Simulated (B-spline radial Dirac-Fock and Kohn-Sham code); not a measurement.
**Atomic francium: differential elastic cross section for electrons at 200 keV**

Calculated with a radial B-spline solver, using relativistic (Dirac) partial waves in the static field of the Dirac-Fock atom with Furness-McCarthy exchange, without polarisation or absorption potentials.

| θ (°) | dσ/dΩ (a₀²/sr) | Sherman function |
| --- | --- | --- |
| 0 | 2160 | 0.000 |
| 1 | 133 | 0.000 |
| 2 | 22.7 | 0.000 |
| 3 | 6.88 | 0.000 |
| 5 | 1.36 | 0.000 |
| 7 | 0.437 | 0.001 |
| 10 | 0.127 | 0.002 |
| 15 | 0.0296 | 0.005 |
| 20 | 0.0106 | 0.011 |
| 25 | 0.00477 | 0.017 |
| 30 | 0.00251 | 0.021 |
| 40 | 0.000964 | 0.017 |
| 50 | 0.000484 | -0.012 |
| 60 | 0.000284 | -0.064 |
| 70 | 0.000184 | -0.132 |
| 80 | 0.000128 | -0.211 |
| 90 | 9.25e-05 | -0.294 |
| 100 | 6.95e-05 | -0.373 |
| 110 | 5.38e-05 | -0.441 |
| 120 | 4.29e-05 | -0.489 |
| 130 | 3.51e-05 | -0.507 |
| 140 | 2.96e-05 | -0.487 |
| 150 | 2.58e-05 | -0.423 |
| 160 | 2.33e-05 | -0.314 |
| 170 | 2.19e-05 | -0.168 |
| 180 | 2.14e-05 | 0.000 |

The total elastic cross section is 0.696 a₀², the first transport cross section 0.00217 a₀² and the second, weighted with (3/2) sin²θ, 0.00497 a₀². The mean deflection is ⟨1 − cos θ⟩ = 0.00311, and 0.043 % of the collisions scatter beyond 90°.

Phase shifts modulo π (rad) for κ = −1 to −5: 0.844, -0.220, -0.712, -1.027, -1.254.
